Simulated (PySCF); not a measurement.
Bonds to the group Y in Y-Sn(OCH3)3. Gas-phase values, no solvent. Each species was relaxed from one start; no search for lower structures was made at this level. In the def2 sets, heavy atoms carry core potentials. Strings in code marks are SMILES.

The four lowest singlet excitations (Tamm–Dancoff). Method: PBE-D3(BJ)/def2-SVP // PBE0-D3(BJ)/def2-SVP (PySCF 2.14.0). Excitations are Tamm–Dancoff values on a coarser integration grid. The basis has no diffuse functions, so Rydberg states are missing or too high.

```
state  energy (eV)  wavelength (nm)  oscillator strength
-----  -----------  ---------------  -------------------
S1            4.37              284                0.007
S2            4.44              279                0.019
S3            4.60              270                0.026
S4            5.08              244                0.034
```

Task: Name which member gives these states.
A) `C[O][Sn]([O]C)([O]C)[C](F)(F)F`
B) `C=C[CH2][Sn]([O]C)([O]C)[O]C`
C) `C[CH2][Sn]([O]C)([O]C)[O]C`
D) `C=CC[CH2][Sn]([O]C)([O]C)[O]C`

Result: C, `C[CH2][Sn]([O]C)([O]C)[O]C`
